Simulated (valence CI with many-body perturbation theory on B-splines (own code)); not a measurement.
The numbers below are computed, except where a source is named.
**Ra XXXVIII: what the settings do**

Method: configuration interaction combined with many-body perturbation theory (CI+MBPT): five valence electrons over a frozen Dirac-Fock core [Kr] 4d10, a basis of 5 s, 5 p, 5 d, 5 f, 2 g functions for each j, with the one-electron correlation potential Σ1, the two-electron term Σ2, the three-electron term Σ3, Breit, model QED; selected CI, second order for the rest (own B-spline code, finite nucleus).

The last digits are not significant, and no measured levels were compared; by estimate large intervals hold to a few tenths of a per cent, small ones and those within an open d or f shell to about a per cent. Among the levels kept, up to 310 cm⁻¹ of a level comes from second order outside the variational space, and about a tenth of that is noise between levels of different J, which matters for small intervals. Only levels of the ground parity were solved; by the run's estimate the other parity begins above the list, which can be wrong where configurations are misplaced.

The reference run has the lowest level (4f5/2^5) J=5/2 and an ionisation energy of 1592.18 eV. Its largest variational space holds 10000 state functions.

Levels are named by their leading jj configuration (3d3/2^4 stands for four electrons in 3d with j = 3/2), which in mixed levels can hold well under half, so a name can repeat and another be missing. Letters in brackets count levels of one name in rising energy.

Changed runs:
A. mean field of the open f shell in the denominators off → on
B. QED terms on → off
C. natural orbitals for correlation on → off; cutoff of virtual states (hartree) 15488 → 11760
D. closed core [Kr] 4d10 → [Kr] 4d10 4f1 (bad on purpose)

Excitation energies of the reference run in cm⁻¹, and shifts in cm⁻¹:

| Level | Reference | A | B | C |
| --- | --- | --- | --- | --- |
| (4f5/2^4 4f7/2) J=7/2 [a] | 55108 | +93 | -306 | -481 |
| (4f5/2^4 4f7/2) J=5/2 | 66961 | +71 | -283 | -248 |
| (4f5/2^4 4f7/2) J=3/2 [a] | 72365 | +75 | -294 | -210 |
| (4f5/2^4 4f7/2) J=1/2 | 80889 | +76 | -330 | -253 |
| (4f5/2^4 4f7/2) J=9/2 [a] | 86252 | +115 | -392 | -522 |
| (4f5/2^4 4f7/2) J=15/2 | 95414 | +117 | -286 | -544 |
| (4f5/2^4 4f7/2) J=11/2 [a] | 100596 | +111 | -372 | -457 |
| (4f5/2^4 4f7/2) J=7/2 [b] | 104355 | +99 | -413 | -308 |
| (4f5/2^4 4f7/2) J=13/2 | 106802 | +108 | -349 | -448 |
| (4f5/2^4 4f7/2) J=9/2 [b] | 123681 | +93 | -413 | -239 |
| (4f5/2^3 4f7/2^2) J=5/2 [a] | 137053 | +95 | -475 | -54 |
| (4f5/2^4 4f7/2) J=11/2 [b] | 142435 | +111 | -464 | -290 |
| Ionisation energy (eV) | 1592.18 | +0.57 | -0.13 | -0.23 |

Run D: It gave no result: the perturbation theory needs a core of closed shells. The program said: "the core must hold closed shells only".

Timing: 4 of the runs behind this took 2.5 to 3.7 min of wall time each, on one thread of Arm Neoverse N1. The hosts were shared, so the times are rough.
